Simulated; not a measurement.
Results of a calculation; reference values are marked as such.
Correlation energies from several functionals, in hartree. Species: C3+ [He] 2s1; Hg [Hg]; Ra2+ [Rn]. Code: a radial shooting solver on a logarithmic mesh with Libxc functionals. Model: non-relativistic Kohn-Sham, LDA (Slater exchange, Perdew-Wang correlation), spin-polarised, spherical densities, point nucleus. Every spin shell is full or empty, so the densities are truly spherical. Functionals are evaluated on that one density, not self-consistently.

functional        C3+       Hg     Ra2+
PW92         -0.20279  -8.3219  -9.1253
VWN5         -0.20379  -8.3557  -9.1614
PZ           -0.20197  -8.3288  -9.1362
Chachiyo     -0.19918  -8.2302  -9.0292
PBE         -0.056259  -4.9017  -5.3940
P86         -0.061154  -5.5091  -6.0610
AM05         -0.17745  -7.8405  -8.6123
OP (B88)    -0.075863  -4.2561  -4.6359
TPSS        -0.054445  -4.9000  -5.3915
revTPSS     -0.057087  -4.9429  -5.4351
SCAN        -0.054703  -4.9460  -5.4179
r2SCAN      -0.054795  -4.9618  -5.4390
B95         -0.072899  -6.0736  -6.7280
Tao-Mo      -0.039133  -4.7922  -5.2768

Run times: 3 timed runs behind this took 0.08 to 0.33 s of wall time each, on one thread (processor not recorded).
